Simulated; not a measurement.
All-electron atom: Fm86+ in [Ne] 3s2 3p2. Calculated with a radial shooting solver on a logarithmic mesh with Libxc functionals: scalar-relativistic Kohn-Sham, PBEsol, spin-polarised, spherical densities, finite nucleus; open shells are filled with parallel spins first (spin-orbit coupling, left out, can overturn this in heavy ions); Fermi nuclear charge, rms radius 5.89 fm (estimated from 0.836 A^(1/3) + 0.57 fm).

Normalised radial functions P(r) = r R(r), r in bohr:

r	2s down	2p down
0.001611	1.9398	0.1156
0.001999	2.1372	0.1615
0.002481	2.3217	0.2253
0.003055	2.4714	0.3094
0.003791	2.5755	0.4283
0.004705	2.5975	0.5892
0.005793	2.5070	0.7950
0.00719	2.2570	1.0737
0.008923	1.8077	1.4302
0.01099	1.1575	1.8530
0.01363	0.2485	2.3711
0.01679	-0.8210	2.9254
0.02083	-2.0445	3.5111
0.02586	-3.2250	4.0272
0.03184	-4.1227	4.3567
0.03951	-4.5957	4.4131
0.04904	-4.4624	4.0985
0.06038	-3.7818	3.4483
0.07494	-2.7116	2.5299
0.093	-1.6044	1.5752
0.1145	-0.7787	0.8241
0.1421	-0.2793	0.3287
0.175	-0.0754	0.1013
0.2172	-0.0128	0.0205
0.2695	-0.0013	0.0026
0.3318	-0.0001	0.0002
0.4118	0.0000	0.0000

2s down: eigenvalue -35945 eV, 1 radial node at r = 0.0144 bohr, <r> = 0.0499 bohr, 90 % of the charge inside 0.0781 bohr. 2p down: eigenvalue -30565 eV, 0 radial nodes, <r> = 0.0475 bohr, 90 % of the charge inside 0.0776 bohr.

Time and hardware: the run behind this needed 0.13 s on one thread (processor not recorded).
